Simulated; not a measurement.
The numbers below are computed, except where a source is named.
Species: F5+. Configuration: 1s1.5 2s2 3d0.5 (fractional occupations, a model configuration). Level of theory: non-relativistic Kohn-Sham, SOGGA, spin-polarised, spherical densities, point nucleus; open shells are filled with parallel spins first (a radial shooting solver on a logarithmic mesh with Libxc functionals).

Unscreened Slater integrals over Kohn-Sham orbitals (eV). They are taken over the spin-up orbitals. Empty in this configuration: 2p.

| integral | value |
|---|---|
| F0(3d,3d) | 14.546 |
| F2(3d,3d) | 7.5213 |
| F4(3d,3d) | 4.8657 |
| F0(3d,2s) | 18.251 |
| G2(3d,2s) | 4.6375 |
| F0(3d,1s) | 19.032 |
| G2(3d,1s) | 0.074306 |
| F0(3d,2p) | 18.439 |
| F2(3d,2p) | 5.5214 |
| G1(3d,2p) | 5.1048 |
| G3(3d,2p) | 2.9463 |
| F0(2s,2s) | 31.765 |
| F0(2s,1s) | 44.440 |
| G0(2s,1s) | 4.0701 |
| F0(2s,2p) | 33.507 |
| G1(2s,2p) | 19.500 |
| F0(1s,1s) | 148.66 |
| F0(1s,2p) | 49.425 |
| G1(1s,2p) | 8.1485 |
| F0(2p,2p) | 36.191 |
| F2(2p,2p) | 17.207 |

Derived for the open shells (J is the average intra-shell exchange parameter used in DFT+U). 3d: Racah B = F2/49 - 5 F4/441 = 0.09833 eV, C = 35 F4/441 = 0.3862 eV, C/B = 3.93, F4/F2 = 0.647, J = (F2 + F4)/14 = 0.8848 eV.

Timing: the run behind this took 0.12 s on one thread of Arm Neoverse N1. The host was shared with other jobs.
